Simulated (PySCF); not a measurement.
## Finite-field polarisability of P+ (phosphorus, charge +1)

[Ne] 3s2 3p2, high-spin 3P determinant. Computed with PySCF 2.14 in aug-cc-pCVTZ-DK, with scalar relativity by spin-free X2C-1e. Frozen: [Ne]. Energy changes in a uniform field (μhartree):

```tsv
axis	F (au)	HF	MP2	CCSD	CCSD(T)
x	0.0038	-101.300	-97.746	-97.263	-97.225
x	0.0076	-405.247	-391.048	-389.106	-388.955
y	0.0037	-100.432	-97.849	-96.743	-96.686
y	0.0074	-401.874	-391.548	-387.125	-386.898
```

By symmetry the remaining axis equals y.

Q: Derive α along x at CCSD(T) from the two fields.

A: With ΔE = −αF²/2 − γF⁴/24, α = −(16 ΔE(F) − ΔE(2F))/(6F²) = 13.47 bohr³.

Q: And the mean polarisability at each level?

A: The components xx, yy, zz at CCSD(T) are 13.47, 14.12, 14.12, the third axis being equal by symmetry to one of the two computed. Means: HF 14.46, MP2 14.04, CCSD 13.91, CCSD(T) 13.90 bohr³.
